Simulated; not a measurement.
Cost and result up the ladder for Cu(PMe2H)H (C₂H₈CuP) (12 atoms). The state is a singlet with charge 0. Geometry: PBE-D4/def2-SVP.

```xyz
12

Cu   -1.836    0.852    1.355
P     0.093    0.221    0.501
C     0.262   -1.582    0.128
C     0.582    1.036   -1.084
H     1.286    0.432    1.274
H     0.129   -2.161    1.063
H     1.245   -1.828   -0.322
H    -0.546   -1.876   -0.572
H    -0.212    0.855   -1.836
H     0.655    2.130   -0.923
H     1.548    0.655   -1.472
H    -3.207    1.266    1.889
```

The program on 4 threads of Arm Neoverse V1 on a shared host. Times are rough, and most runs start from the orbitals of an earlier one. ωB97M-V/def2-TZVP serves as the yardstick here, not as an exact answer. Differences are given only for rows in sets of like size (and for xTB, whose basis is part of the method), since another set adds its own error. Binding counts from free atoms at the same level (Cu doublet, P quartet, C triplet, H doublet; other spins of the atoms weren't run), without zero-point energy or a counterpoise term.

The 6-31G sets use Cartesian d functions. B3LYP takes the VWN-RPA correlation. Correlated methods freeze 16 core orbitals.

Correlated methods converge slowly with the basis.

```csv
level,functions,binding energy per atom (eV),difference from ωB97M-V/def2-TZVP (eV)
r2SCAN0-D4/def2-TZVP,192,3.34,-0.05
PBE-D4/def2-TZVPD,237,3.43,0.04
PBE0-D4/def2-SVP,117,3.39,–
r2SCANh-D4/def2-TZVP,192,3.37,-0.01
BLYP-D4/def2-TZVP,192,3.38,-0.01
r2SCAN-D4/def2-TZVPD,237,3.40,0.01
PBE0-D4/def2-TZVP,192,3.37,-0.02
PBE0-D4/def2-TZVPD,237,3.37,-0.02
B3LYP-D4/6-31G,76,3.33,–
r2SCAN-D4/def2-TZVP,192,3.40,0.01
ωB97M-V/def2-TZVP,192,3.39,0.00
B3LYP-D4/def2-TZVP,192,3.38,-0.01
CCSD(T)/def2-TZVP,192,3.23,-0.15
PBE-D4/def2-SVP,117,3.45,–
```

Task: Estimate how long each takes.

Result: B3LYP-D4/6-31G 1.1 s; PBE-D4/def2-SVP 1.2 s; PBE0-D4/def2-SVP 1.7 s; BLYP-D4/def2-TZVP 2.1 s; B3LYP-D4/def2-TZVP 2.8 s; PBE-D4/def2-TZVPD 3 s; PBE0-D4/def2-TZVP 3.2 s; PBE0-D4/def2-TZVPD 3.8 s; r2SCAN-D4/def2-TZVP 4.1 s; r2SCANh-D4/def2-TZVP 4.6 s; r2SCAN0-D4/def2-TZVP 4.7 s; r2SCAN-D4/def2-TZVPD 5.5 s; ωB97M-V/def2-TZVP 9.5 s; CCSD(T)/def2-TZVP 56 s. On shared hardware such times vary by a factor of up to 3.
